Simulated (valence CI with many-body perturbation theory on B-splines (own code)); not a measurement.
**E1 line list for Lr96+**

Method: relativistic CI+MBPT: five valence electrons over a frozen Dirac-Fock core [He], radial functions for each j: 9 s, 9 p, 8 d, 6 f, 3 g, 1 h, with the one-electron correlation potential Σ1, the two-electron term Σ2, the three-electron term Σ3, Breit, model QED; selected CI, second order for the rest (own B-spline code, finite nucleus).

The last digits are not significant, and no measured levels were compared; by estimate large intervals hold to a few tenths of a per cent, small ones and those within an open d or f shell to about a per cent. Among the levels kept, up to 1500 cm⁻¹ of a level comes from second order outside the variational space, and about a tenth of that is noise between levels of different J, which matters for small intervals.

Lines 201 to 250 of 263 in falling wavelength, among levels below 217200 × 10³ cm⁻¹, chosen from the strongest by gf and those to the six lowest levels. Wavelengths and rates use the calculated energies. Electric multipoles are in the length gauge, E1 and E2 with the static RPA response of the core. Weak lines are less certain than strong ones. Lines between different terms over intervals too small for the method are left out, as are lines whose strength nearly cancels. The highest levels of a list are the least certain.

Levels are named by their leading jj configuration (3d3/2^4 stands for four electrons in 3d with j = 3/2), which in mixed levels can hold well under half, so a name can repeat and another be missing. Letters in brackets count levels of one name in rising energy.

| λ vac (nm) | Upper | Lower | A (s⁻¹) | S (a.u.) with core polarisation | S without |
| --- | --- | --- | --- | --- | --- |
| 0.06515 | (2s^2 2p1/2 2p3/2 3d3/2) J=5/2 [b] | (2s^2 2p1/2 2p3/2^2) J=5/2 | 5.68e+13 | 4.65e-05 | 4.65e-05 |
| 0.06514 | (2s^2 2p1/2 2p3/2 3d3/2) J=3/2 [b] | (2s^2 2p1/2 2p3/2^2) J=5/2 | 8.90e+14 | 4.86e-04 | 4.86e-04 |
| 0.06510 | (2s^2 2p1/2 2p3/2 3d3/2) J=5/2 [b] | (2s^2 2p1/2 2p3/2^2) J=3/2 | 2.99e+14 | 2.44e-04 | 2.44e-04 |
| 0.06508 | (2s^2 2p1/2 2p3/2 3d3/2) J=3/2 [b] | (2s^2 2p1/2 2p3/2^2) J=3/2 | 4.19e+13 | 2.28e-05 | 2.28e-05 |
| 0.06502 | (2s^2 2p1/2 2p3/2 3d3/2) J=1/2 [b] | (2s^2 2p1/2 2p3/2^2) J=3/2 | 4.18e+14 | 1.13e-04 | 1.14e-04 |
| 0.06492 | (2s 2p1/2^2 2p3/2 3d3/2) J=3/2 [b] | (2s 2p1/2^2 2p3/2^2) J=5/2 | 1.35e+14 | 7.28e-05 | 7.28e-05 |
| 0.06490 | (2s 2p1/2^2 2p3/2 3d3/2) J=5/2 [b] | (2s 2p1/2^2 2p3/2^2) J=5/2 | 1.86e+14 | 1.51e-04 | 1.51e-04 |
| 0.06425 | (2s 2p1/2^2 2p3/2 3p3/2) J=3/2 [a] | (2s^2 2p1/2 2p3/2^2) J=1/2 | 2.71e+12 | 1.42e-06 | 1.42e-06 |
| 0.06412 | (2s 2p1/2^2 2p3/2 3p3/2) J=1/2 [a] | (2s^2 2p1/2 2p3/2^2) J=1/2 | 3.89e+12 | 1.01e-06 | 1.01e-06 |
| 0.06403 | (2s^2 2p1/2 2p3/2 3d5/2) J=3/2 [a] | (2s^2 2p1/2 2p3/2^2) J=1/2 | 9.77e+13 | 5.06e-05 | 5.07e-05 |
| 0.06400 | (2s 2p1/2^2 2p3/2 3p3/2) J=7/2 | (2s^2 2p1/2 2p3/2^2) J=5/2 | 4.63e+12 | 4.79e-06 | 4.80e-06 |
| 0.06393 | (2s 2p1/2^2 2p3/2 3p3/2) J=3/2 [a] | (2s^2 2p1/2 2p3/2^2) J=5/2 | 1.59e+13 | 8.19e-06 | 8.20e-06 |
| 0.06388 | (2s^2 2p1/2 2p3/2 3d5/2) J=3/2 [b] | (2s^2 2p1/2 2p3/2^2) J=1/2 | 5.72e+15 | 2.94e-03 | 2.94e-03 |
| 0.06388 | (2s^2 2p1/2 2p3/2 3d5/2) J=1/2 | (2s^2 2p1/2 2p3/2^2) J=1/2 | 5.60e+15 | 1.44e-03 | 1.44e-03 |
| 0.06387 | (2s 2p1/2^2 2p3/2 3p3/2) J=3/2 [a] | (2s^2 2p1/2 2p3/2^2) J=3/2 | 7.09e+13 | 3.65e-05 | 3.65e-05 |
| 0.06384 | (2s^2 2p1/2^2 3d5/2) J=5/2 | (2s^2 2p1/2^2 2p3/2) J=3/2 | 5.83e+15 | 4.49e-03 | 4.49e-03 |
| 0.06384 | (2s 2p1/2^2 2p3/2 3p3/2) J=5/2 [a] | (2s^2 2p1/2 2p3/2^2) J=5/2 | 6.46e+13 | 4.98e-05 | 4.98e-05 |
| 0.06378 | (2s 2p1/2^2 2p3/2 3p3/2) J=5/2 [a] | (2s^2 2p1/2 2p3/2^2) J=3/2 | 2.41e+14 | 1.85e-04 | 1.85e-04 |
| 0.06378 | (2s^2 2p1/2 2p3/2 3d5/2) J=7/2 [a] | (2s^2 2p1/2 2p3/2^2) J=5/2 | 1.10e+14 | 1.13e-04 | 1.13e-04 |
| 0.06371 | (2s^2 2p1/2 2p3/2 3d5/2) J=3/2 [a] | (2s^2 2p1/2 2p3/2^2) J=5/2 | 2.98e+14 | 1.52e-04 | 1.52e-04 |
| 0.06371 | (2s^2 2p1/2 2p3/2 3d5/2) J=5/2 [a] | (2s^2 2p1/2 2p3/2^2) J=5/2 | 2.64e+15 | 2.02e-03 | 2.02e-03 |
| 0.06368 | (2s 2p1/2^2 2p3/2 3p3/2) J=3/2 [b] | (2s^2 2p1/2 2p3/2^2) J=1/2 | 3.69e+13 | 1.88e-05 | 1.88e-05 |
| 0.06366 | (2s^2 2p1/2 2p3/2 3d5/2) J=3/2 [a] | (2s^2 2p1/2 2p3/2^2) J=3/2 | 3.74e+15 | 1.90e-03 | 1.90e-03 |
| 0.06365 | (2s 2p1/2^2 2p3/2 3p3/2) J=1/2 [b] | (2s^2 2p1/2 2p3/2^2) J=1/2 | 3.30e+14 | 8.41e-05 | 8.41e-05 |
| 0.06365 | (2s^2 2p1/2 2p3/2 3d5/2) J=5/2 [a] | (2s^2 2p1/2 2p3/2^2) J=3/2 | 2.08e+15 | 1.59e-03 | 1.59e-03 |
| 0.06365 | (2s^2 2p1/2 2p3/2 3d5/2) J=5/2 [b] | (2s^2 2p1/2 2p3/2^2) J=5/2 | 1.79e+15 | 1.37e-03 | 1.37e-03 |
| 0.06362 | (2s^2 2p1/2 2p3/2 3d5/2) J=7/2 [b] | (2s^2 2p1/2 2p3/2^2) J=5/2 | 9.34e+15 | 9.50e-03 | 9.50e-03 |
| 0.06359 | (2s^2 2p1/2 2p3/2 3d5/2) J=5/2 [b] | (2s^2 2p1/2 2p3/2^2) J=3/2 | 6.60e+15 | 5.03e-03 | 5.03e-03 |
| 0.06356 | (2s^2 2p1/2 2p3/2 3d5/2) J=3/2 [b] | (2s^2 2p1/2 2p3/2^2) J=5/2 | 6.07e+14 | 3.08e-04 | 3.08e-04 |
| 0.06350 | (2s^2 2p1/2 2p3/2 3d5/2) J=1/2 | (2s^2 2p1/2 2p3/2^2) J=3/2 | 5.31e+14 | 1.34e-04 | 1.34e-04 |
| 0.06346 | (2s 2p1/2^2 2p3/2 3p3/2) J=5/2 [b] | (2s^2 2p1/2 2p3/2^2) J=5/2 | 8.08e+13 | 6.11e-05 | 6.12e-05 |
| 0.06341 | (2s 2p1/2^2 2p3/2 3p3/2) J=5/2 [b] | (2s^2 2p1/2 2p3/2^2) J=3/2 | 2.67e+14 | 2.02e-04 | 2.02e-04 |
| 0.06337 | (2s 2p1/2^2 2p3/2 3p3/2) J=3/2 [b] | (2s^2 2p1/2 2p3/2^2) J=5/2 | 1.96e+13 | 9.83e-06 | 9.84e-06 |
| 0.06331 | (2s 2p1/2^2 2p3/2 3p3/2) J=3/2 [b] | (2s^2 2p1/2 2p3/2^2) J=3/2 | 4.43e+13 | 2.22e-05 | 2.22e-05 |
| 0.06328 | (2s 2p1/2^2 2p3/2 3p3/2) J=1/2 [b] | (2s^2 2p1/2 2p3/2^2) J=3/2 | 3.20e+13 | 8.02e-06 | 8.02e-06 |
| 0.05246 | (2s^2 2p1/2 2p3/2 3s) J=3/2 [a] | (2s^2 2p1/2^2 2p3/2) J=3/2 | 1.01e+14 | 2.87e-05 | 2.86e-05 |
| 0.05243 | (2s^2 2p1/2 2p3/2 3s) J=5/2 | (2s^2 2p1/2^2 2p3/2) J=3/2 | 2.12e+14 | 9.04e-05 | 9.02e-05 |
| 0.05243 | (2s^2 2p1/2 2p3/2 3s) J=1/2 | (2s^2 2p1/2^2 2p3/2) J=3/2 | 2.05e+14 | 2.91e-05 | 2.91e-05 |
| 0.05240 | (2s^2 2p1/2 2p3/2 3s) J=3/2 [b] | (2s^2 2p1/2^2 2p3/2) J=3/2 | 1.25e+14 | 3.56e-05 | 3.55e-05 |
| 0.05090 | (2s 2p1/2^2 2p3/2 3p1/2) J=5/2 | (2s^2 2p1/2^2 2p3/2) J=3/2 | 2.38e+15 | 9.29e-04 | 9.29e-04 |
| 0.05089 | (2s 2p1/2^2 2p3/2 3p1/2) J=3/2 [a] | (2s^2 2p1/2^2 2p3/2) J=3/2 | 9.35e+14 | 2.43e-04 | 2.43e-04 |
| 0.05060 | (2s 2p1/2^2 2p3/2 3p1/2) J=1/2 | (2s^2 2p1/2^2 2p3/2) J=3/2 | 2.81e+15 | 3.59e-04 | 3.59e-04 |
| 0.05059 | (2s 2p1/2^2 2p3/2 3p1/2) J=3/2 [b] | (2s^2 2p1/2^2 2p3/2) J=3/2 | 1.47e+15 | 3.77e-04 | 3.77e-04 |
| 0.05051 | (2s^2 2p1/2^2 4s) J=1/2 | (2s^2 2p1/2^2 2p3/2) J=3/2 | 5.49e+13 | 6.98e-06 | 6.96e-06 |
| 0.04857 | (2s^2 2p1/2^2 4d3/2) J=3/2 | (2s^2 2p1/2^2 2p3/2) J=3/2 | 3.03e+14 | 6.84e-05 | 6.85e-05 |
| 0.04820 | (2s^2 2p1/2^2 4d5/2) J=5/2 | (2s^2 2p1/2^2 2p3/2) J=3/2 | 1.64e+15 | 5.43e-04 | 5.43e-04 |
| 0.04761 | (2s^2 2p1/2 2p3/2 3d3/2) J=5/2 [a] | (2s^2 2p1/2^2 2p3/2) J=3/2 | 7.85e+13 | 2.51e-05 | 2.51e-05 |
| 0.04761 | (2s^2 2p1/2 2p3/2 3d3/2) J=3/2 [a] | (2s^2 2p1/2^2 2p3/2) J=3/2 | 1.36e+15 | 2.90e-04 | 2.90e-04 |
| 0.04758 | (2s^2 2p1/2 2p3/2 3d3/2) J=1/2 [a] | (2s^2 2p1/2^2 2p3/2) J=3/2 | 5.02e+14 | 5.33e-05 | 5.34e-05 |
| 0.04755 | (2s^2 2p1/2 2p3/2 3d3/2) J=5/2 [b] | (2s^2 2p1/2^2 2p3/2) J=3/2 | 8.58e+15 | 2.73e-03 | 2.73e-03 |

The run behind this took 3.7 min (wall time) on one thread of Intel Xeon Platinum 8259CL (Skylake/Cascade Lake). The host was shared with other jobs.
